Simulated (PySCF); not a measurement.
# Bond curve of AtO

Set-up: basis At def2-SVP with ECP60, O def2-SVP; scalar-relativistic core potentials; PySCF 2.14. Energies in eV from At + O in their ground configurations at the same level. State: ²Π (doublet), unpaired electrons π ↑.

All columns are PBE0. A positive dipole means At(−)O(+).

| R (Å) | E (eV) | μ (D) | Mulliken charge on At (basis-dependent) | HOMO (eV) | LUMO (eV) | Mayer bond order | ⟨S²⟩ |
| --- | --- | --- | --- | --- | --- | --- | --- |
| 1.760 | -0.666 | -2.85 | 0.54 | -6.24 | -3.64 | 1.52 | 0.75 |
| 1.841 | -1.369 | -2.88 | 0.49 | -6.46 | -3.72 | 1.48 | 0.75 |
| 1.923 | -1.738 | -2.86 | 0.45 | -6.68 | -3.78 | 1.43 | 0.76 |
| 1.985 | -1.861 | -2.81 | 0.41 | -6.83 | -3.80 | 1.38 | 0.76 |
| 2.046 | -1.890 | -2.75 | 0.38 | -6.97 | -3.80 | 1.33 | 0.76 |
| 2.107 | -1.849 | -2.68 | 0.35 | -7.10 | -3.79 | 1.27 | 0.76 |
| 2.189 | -1.721 | -2.59 | 0.31 | -7.25 | -3.75 | 1.19 | 0.77 |
| 2.292 | -1.488 | -2.47 | 0.27 | -7.41 | -4.11 | 1.10 | 0.80 |
| 2.414 | -1.172 | -2.27 | 0.22 | -7.57 | -4.63 | 0.95 | 0.90 |
| 2.578 | -0.800 | -1.83 | 0.15 | -7.66 | -5.04 | 0.69 | 1.14 |

A fit through these points gives, at Re = 2.037 Å, μ = -2.76 D and dμ/dR = 1.06 D/Å; the reduced mass is 14.86 u.

Problem. How strong is the fundamental in the double-harmonic approximation, I = 42.26·(dμ/dR)²/μred km/mol?

Solution. I = 42.26·(1.06)²/14.86 = 3.20 km/mol at PBE0.

⟨S²⟩ of the unrestricted solution departs from its pure value on part of the curve, where spin states mix. Spin–orbit coupling is left out, which matters for elements this heavy, above all for dissociation energies. The state is the lowest determinant that a PBE0 search found; another state may lie lower at other levels.
